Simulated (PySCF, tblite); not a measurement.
Isomers of C8H14N2, one GFN2-xTB conformer each. Single-point energies are computed at PBE0/pcSseg-1 (PySCF, gas phase, no added dispersion term), electronic only.

```csv
SMILES,GFN2-xTB relative energy (kcal/mol)
C#CCN(CCC)/N=C/C,11.4
C=C/C=N/N(CC)C1CC1,0.0
```

Conformers: `[CH:1]#[C:2][CH2:3][N:4]([CH2:5][CH2:6][CH3:7])/[N:8]=[CH:9]/[CH3:10]` with C2–C3–N4–C5 92°, C3–N4–C5–C6 -66°, N4–C5–C6–C7 -65°, C3–N4–N8–C9 -5°; `[CH2:1]=[CH:2]/[CH:3]=[N:4]/[N:5]([CH2:6][CH3:7])[CH:8]1[CH2:9][CH2:10]1` with C1–C2–C3–N4 180°, C3–N4–N5–C6 -175°, N4–N5–C6–C7 -81°, N4–N5–C8–C9 147°.

Question: What does PBE0/pcSseg-1 give for the same structures?

Answer: 
```
            SMILES  PBE0/pcSseg-1 E (Eh)  PBE0/pcSseg-1 (kcal/mol)  GFN2-xTB (kcal/mol)  point group
C=C/C=N/N(CC)C1CC1            -422.12863                       0.0                  0.0           C1
  C#CCN(CCC)/N=C/C            -422.10036                      17.7                 11.4           C1
```

Both levels put the same isomer lowest. As drawn, the lower has a three-membered ring and a C=C bond outside aromatic rings, which the higher lacks; the higher has a C≡C bond, which the lower lacks.

Question: Which frontier levels, dipoles and rotational constants go with these structures?

Answer: 
```
            SMILES  HOMO (eV, PBE0/pcSseg-1)  LUMO (eV)  dipole (D)       A, B, C (MHz)
C=C/C=N/N(CC)C1CC1                     -5.54      -0.40        2.59  1974, 797.5, 615.9
  C#CCN(CCC)/N=C/C                     -5.82       0.69        1.29   1472, 1027, 843.5
```

Question: What happens when harmonic zero-point energies from GFN2-xTB frequencies are added?

Answer: 
```csv
SMILES,ZPE (kcal/mol),electronic (kcal/mol),with ZPE (kcal/mol)
C=C/C=N/N(CC)C1CC1,128.3,0.0,0.0
C#CCN(CCC)/N=C/C,127.5,17.7,16.9
```

The zero-point energies span 0.8 kcal/mol. The order is unchanged.

Wall time of the runs with 24 atoms in the input: PBE0/pcSseg-1 NMR shielding in PySCF (2 runs), 67 to 74 s each. They ran on one thread of Arm Neoverse V1. The hosts were shared, so the times are rough.
